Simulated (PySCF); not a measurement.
Identify the unknown among the candidates.

All candidates are C5H8O2Si.

| technique | computed result |
| --- | --- |
| NMR, other nuclei | isotropic shieldings of nuclei other than C and H, by class: -122 (1 O), 149 (1 O), 388 (1 Si) ppm [GIAO PBE0/pcSseg-1] |
| 1H NMR | chemical shifts (computed TMS as zero) by class: 4.79 (3 H), 3.25 (2 H), 2.02 (3 H) ppm [GIAO PBE0/pcSseg-1] |
| Rotational structure | rotational constants A, B, C: 3.105, 0.810, 0.717 GHz [GFN2-xTB] |
| 13C NMR | chemical shifts (computed TMS as zero) by class: 174.7 (1 C), 86.7 (1 C), 78.4 (1 C), 30.4 (1 C), 4.8 (1 C) ppm [GIAO PBE0/pcSseg-1] |
| UV, strongest line | among the 8 lowest singlet transitions: S7 at 7.46 eV (166 nm, f = 0.047) [TDDFT CAM-B3LYP/def2-SVPD] |
| UV, first state | lowest singlet excitation: 5.74 eV (216 nm, f = 0.013) [TDDFT CAM-B3LYP/def2-SVPD] |
| Polarisability | 89.1 au [CAM-B3LYP/def2-SVPD] |

Electronic properties: PySCF, gas phase, density fitting. Levels stand in brackets. The structure is a single GFN2-xTB conformer in the gas phase; no vibrational or solvent corrections. Each NMR value is the plain mean over a class of atoms that symmetry, rotation or inversion makes alike.

Question: Which candidate is it?
A. `CC#CCC(=O)O[SiH3]`
B. `Cc1cc([SiH2]O)co1`
C. `C#CC(=O)O[SiH](C)C`
D. `CC#CC(=O)CO[SiH3]`
E. `Cc1ccc(O[SiH3])o1`

Answer: A. It is `CC#CCC(=O)O[SiH3]`. Numbering: `[CH3:1][C:2]#[C:3][CH2:4][C:5](=[O:6])[O:7][SiH3:8]`. Its formula, C5H8O2Si, gives 3 degrees of unsaturation: 0 rings and 3 π bonds in the structure found. 5 carbons fall into 5 classes; from least to most shielded: carbonyl carbon [C5] (174.7 ppm), alkyne carbon [C2] (86.7 ppm), alkyne carbon [C3] (78.4 ppm), sp3 carbon next to a carbonyl [C4] (30.4 ppm), propargylic carbon [C1] (4.8 ppm). Hydrogen classes from least to most shielded: 3 H on an oxygen-bound silicon, Si8 (4.79 ppm), 2 H on an sp3 carbon next to a carbonyl, C4 (3.25 ppm), 3 H on a propargylic carbon, C1 (2.02 ppm). The other shieldings belong to: -122 ppm, carbonyl oxygen [O6]; 149 ppm, oxygen singly bound to a carbonyl carbon [O7]; 388 ppm, oxygen-bound silicon [Si8]. The optimised geometry has point group C1 and is an asymmetric top.

The others, at the same levels:
- `CC#CC(=O)CO[SiH3]` fails: its computed 13C shifts are 192.7 (1 C), 107.6 (1 C), 83.8 (1 C), 74.8 (1 C), 5.6 (1 C) ppm, 1H shifts are 5.01 (3 H), 4.07 (2 H), 2.32 (3 H) ppm and lowest singlet excitation is 4.07 eV (305 nm, f = 0.000) (against 5.74 eV).
- `C#CC(=O)O[SiH](C)C` fails: it has 4 carbon classes against 5; its computed 13C shifts are 157.9 (1 C), 81.4 (1 C), 80.5 (1 C), -1.4 (2 C) ppm, 1H shifts are 4.95 (1 H), 2.25 (1 H), 0.47 (6 H) ppm and lowest singlet excitation is 4.93 eV (252 nm, f = 0.000) (against 5.74 eV).
- `Cc1ccc(O[SiH3])o1` fails: its computed 13C shifts are 162.6 (1 C), 145.3 (1 C), 115.5 (1 C), 90.8 (1 C), 16.4 (1 C) ppm, 1H shifts are 6.20 (1 H), 5.44 (1 H), 5.05 (3 H), 2.32 (3 H) ppm and rotational constant A is 3.890 GHz (against 3.105 GHz).
- `Cc1cc([SiH2]O)co1` fails: its computed 13C shifts are 158.9 (1 C), 151.6 (1 C), 122.5 (1 C), 115.4 (1 C), 16.1 (1 C) ppm, 1H shifts are 7.44 (1 H), 6.15 (1 H), 5.51 (2 H), 2.44 (3 H), 1.03 (1 H) ppm and rotational constant A is 5.545 GHz (against 3.105 GHz).

Each candidate is one conformer, not necessarily the lowest. Dipoles, sizes and rotational constants follow the conformer. The torsions of the flexible species, by atom-mapped SMILES:
- `[CH3:1][C:2]#[C:3][CH2:4][C:5](=[O:6])[O:7][SiH3:8]`: C3–C4–C5–O6 97°, C4–C5–O7–Si8 177°
- `[CH3:1][C:2]#[C:3][C:4](=[O:5])[CH2:6][O:7][SiH3:8]`: C3–C4–C6–O7 -8°, C4–C6–O7–Si8 170°
- `[CH:1]#[C:2][C:3](=[O:4])[O:5][SiH:6]([CH3:7])[CH3:8]`: C2–C3–O5–Si6 180°, C3–O5–Si6–C7 62°
- `[CH3:1][c:2]1[cH:3][cH:4][c:5]([O:6][SiH3:7])[o:8]1`: C4–C5–O6–Si7 180°
- `[CH3:1][c:2]1[cH:3][c:4]([SiH2:5][OH:6])[cH:7][o:8]1`: C3–C4–Si5–O6 166°, H–O6–Si5–C4 -56°

Wall times with 16 atoms in the input: TDDFT PBE0/def2-SVPD, 36 s; PBE0/pcSseg-1 NMR shielding (5 runs), 24 to 75 s each; TDDFT B3LYP/def2-SVPD, 87 s; TDDFT CAM-B3LYP/def2-SVPD (3 runs), 81 s to 2.6 min each. They ran on one thread of various Arm Neoverse and Intel Xeon processors. The times give a sense of scale, and aren't a controlled comparison. The hosts were shared with other jobs, which can slow a run.
